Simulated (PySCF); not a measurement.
Ranking problems on computed properties.

Species are written as SMILES; each is one conformer at its optimised geometry, gas phase, non-relativistic unless stated. Electronic properties by PySCF.

The conformers computed, where there is a choice (atom-mapped SMILES and torsion angles):
- `[F:1][C:2]([F:3])([F:4])[SiH2:5][CH2:6][CH2:7][SiH3:8]`: F1–C2–Si5–C6 -59°, C2–Si5–C6–C7 177°, Si5–C6–C7–Si8 179°
- `[H]/[N:1]=[CH:2]/[C@@H:3]1[CH2:4][C:5]12[CH2:6][CH2:7]2`: N1–C2–C3–C4 -148°
- `[CH2:1]=[C:2]([CH3:3])[CH2:4][C:5]([F:6])=[C:7]=[O:8]`: C1–C2–C4–C5 -103°, C2–C4–C5–F6 -79°
- `[CH2:1]=[CH:2][CH2:3]/[CH:4]=[N:5]/[CH:6]=[CH2:7]`: C1–C2–C3–C4 -113°, C2–C3–C4–N5 -110°, C4–N5–C6–C7 -179°
- `[CH3:1][CH2:2][n:3]1[cH:4][cH:5][cH:6][cH:7]1`: C1–C2–N3–C4 -88°
- `[CH2:1]=[CH:2][C:3]1([C:4](=[O:5])[F:6])[CH2:7][CH2:8]1`: C1–C2–C3–C4 180°, C2–C3–C4–O5 0°

The conformers of `O=C=PC1CCCC1` and `F[C@@H]1CC[C@]2(F)C[C@H]12` aren't listed.

**Question.** Rank by electronic spatial extent ⟨r²⟩ about the centre of nuclear charge, lowest first (CAM-B3LYP/def2-SVPD at GFN2-xTB geometries).
A. `C=C(C)CC(F)=C=O`
B. `[H]/N=C/[C@@H]1CC12CC2`
C. `FC(F)(F)[SiH2]CC[SiH3]`
D. `CC(F)(F)C#N`
E. `C[C@]1(F)CC=CC1=O`

**Answer.** D (500 bohr²), E (815 bohr²), B (831 bohr²), A (1083 bohr²), C (2301 bohr²).

**Question.** By how much do the two ends of that ranking differ?

**Answer.** By 1801 bohr², between `FC(F)(F)[SiH2]CC[SiH3]` and `CC(F)(F)C#N`.

**Question.** Rank by HOMO energy, lowest first (CAM-B3LYP/def2-SVPD at GFN2-xTB geometries).
A. `C=CC/C=N/C=C`
B. `CCn1cccc1`
C. `FC(F)(F)[SiH2]CC[SiH3]`
D. `[H]/N=C/[C@@H]1CC12CC2`
E. `C1(P=C=O)CCCC1`
F. `CC(F)(F)C#N`
G. `C(=O)(F)C1(C=C)CC1`

**Answer.** F (-12.09 eV), C (-9.70 eV), G (-8.91 eV), D (-8.80 eV), A (-8.33 eV), E (-7.66 eV), B (-7.30 eV).

**Question.** By how much do the two ends of that ranking differ?

**Answer.** By 4.79 eV, between `CCn1cccc1` and `CC(F)(F)C#N`.

**Question.** Rank by dipole moment, highest first (CAM-B3LYP/def2-SVPD at GFN2-xTB geometries).
A. `C[C@]1(F)CC=CC1=O`
B. `[H]/N=C/[C@@H]1CC12CC2`
C. `C(C1(C=C)CC1)(F)=O`
D. `C=C(C)CC(F)=C=O`
E. `CC(F)(F)C#N`
F. `C=CC/C=N/C=C`

**Answer.** A (4.64 D), C (3.50 D), E (3.21 D), B (2.21 D), D (1.79 D), F (1.44 D).

**Question.** By how much do the two ends of that ranking differ?

**Answer.** By 3.20 D, between `C[C@]1(F)CC=CC1=O` and `C=CC/C=N/C=C`.

**Question.** Rank by HOMO–LUMO gap, highest first (CAM-B3LYP/def2-SVPD at GFN2-xTB geometries).
A. `FC(F)(F)[SiH2]CC[SiH3]`
B. `CCn1cccc1`
C. `[H]/N=C/[C@@H]1CC12CC2`
D. `C=CC/C=N/C=C`
E. `C[C@]1(F)CC=CC1=O`
F. `CC(F)(F)C#N`
G. `O=C=PC1CCCC1`
H. `C=CC1(C(=O)F)CC1`

**Answer.** F (12.71 eV), A (10.38 eV), C (9.82 eV), H (9.39 eV), B (8.61 eV), D (8.30 eV), E (8.13 eV), G (6.98 eV).

**Question.** Rank by smallest rotational constant, lowest first (GFN2-xTB).
A. `C=C(C)CC(F)=C=O`
B. `C=CC1(C(=O)F)CC1`
C. `C=CC/C=N/C=C`
D. `FC(F)(F)[SiH2]CC[SiH3]`
E. `C(C)n1cccc1`

**Answer.** D (0.467 GHz), C (0.974 GHz), A (1.074 GHz), B (1.282 GHz), E (1.732 GHz).

**Question.** Rank by static isotropic polarisability, highest first (CAM-B3LYP/def2-SVPD at GFN2-xTB geometries).
A. `C1[C@@](F)(C)C(=O)C=C1`
B. `C(C(C)(F)F)#N`
C. `C=CC/C=N/C=C`
D. `[H]/N=C/[C@@H]1CC12CC2`
E. `F[C@@H]1CC[C@]2(F)C[C@H]12`
F. `O=C=PC1CCCC1`

**Answer.** F (94.2 au), C (89.3 au), D (75.9 au), A (70.4 au), E (65.2 au), B (41.5 au).

**Question.** Give the two extremes of that set as polarisability volumes in Å³.

**Answer.** `CC(F)(F)C#N`: 6.15 Å³; `O=C=PC1CCCC1`: 13.96 Å³.

Cost: 10 timed runs behind this (TDDFT CAM-B3LYP/def2-SVPD; inputs of 9 to 17 atoms) needed 18 s to 2 min of wall time each (median 62 s), on one thread of Arm Neoverse V1 or Arm Neoverse V2 (where recorded). Some hosts were shared, so the times are rough.
